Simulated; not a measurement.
H4GeSi, SMILES `[SiH3][GeH]` (charge 0, multiplicity 3).

Cartesian coordinates (Å):
SMILES: [SiH3][GeH]
```xyz
6

Si    -0.7033     0.0173     0.1028
Ge     1.5103    -0.7075    -0.3107
H     -0.8365     0.6070     1.4622
H     -1.5644    -1.1865     0.0008
H     -1.1342     1.0239    -0.9046
H      2.7280     0.2458    -0.3505
```
Charge 0, spin multiplicity 3.

### Question
Give the CASSCF energy, the corrected energy and the weight of the reference for frozen-core fic-MRCISD+Q@CASSCF(2e,2o)/cc-pVTZ // PBE0-D3(BJ)/def2-TZVP.

### Answer

- CASSCF energy: -2366.6256 Ha
- corrected energy: -2366.9544 Ha
- weight of the reference: 0.889
